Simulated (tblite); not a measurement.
Compound: C5H7Si (doublet state).
SMILES: `C[Si@H]1C=[C]C=C1`

Structure optimised with GFN2-xTB, isolated species. This method treats the open shell by occupation alone, without spin polarisation.

Take the most abundant isotopes and a rigid rotor. 

What are A, B and C (MHz)?

Ia = 91.69, Ib = 201.61, Ic = 250.03 u·Å²; 505379 MHz·u·Å²/I gives A = 5512, B = 2507, C = 2021 MHz.

What kind of rotor is it?

An asymmetric top. Ray's parameter κ = (2B − A − C)/(A − C) = -0.722; −1 is the prolate and +1 the oblate limit.

Is it planar, by Δ = Ic − Ia − Ib?

Not planar: Δ = Ic − Ia − Ib = -43.27 u·Å². For a rigid frame Δ = −2 Σ m c², so Σ m c² = 21.64 u·Å² lies off the ab plane: 7.47 from hydrogen and 14.17 from heavier atoms. The atom farthest from that plane is 1.92 Å away.

Give the other two planar moments, Paa and Pbb, and the rms extents of the mass along the axes.

Paa = Σ m a² = (Ib + Ic − Ia)/2 = 179.97 and Pbb = Σ m b² = (Ia + Ic − Ib)/2 = 70.05 u·Å². With the mass M = 95.03 u, the rms extents √(P/M) along a, b and c are 1.38, 0.86, 0.48 Å.

Where do the levels up to J = 4 lie, in MHz?

Above 0(0,0):
J = 1: 1(0,1) 4528, 1(1,1) 7533, 1(1,0) 8019
J = 2: 2(0,2) 13530, 2(1,2) 16104, 2(1,1) 17560, 2(2,1) 26575, 2(2,0) 26630
J = 3: 3(0,3) 26901, 3(1,3) 28928, 3(1,2) 31836, 3(2,2) 40159, 3(2,1) 40426, 3(3,1) 56431, 3(3,0) 56435
J = 4: 4(0,4) 44508, 4(1,4) 45971, 4(1,3) 50798, 4(2,3) 58229, 4(2,2) 59001, 4(3,2) 74641, 4(3,1) 74667, 4(4,1) 97288, 4(4,0) 97288

For this open shell read J as N, the rotation without spin; fine and hyperfine splittings come on top. Its GFN2-xTB frequencies are all real (lowest 108 cm⁻¹). No vibrational averaging or centrifugal distortion is included, and the geometry carries the error of its method.

On an Intel Xeon 6975P-C with one thread, shared host with 192 logical CPUs at a one-minute load of 24, this took 0.2 s. That covers the optimisation of the geometry.

All values are computed, not measured.
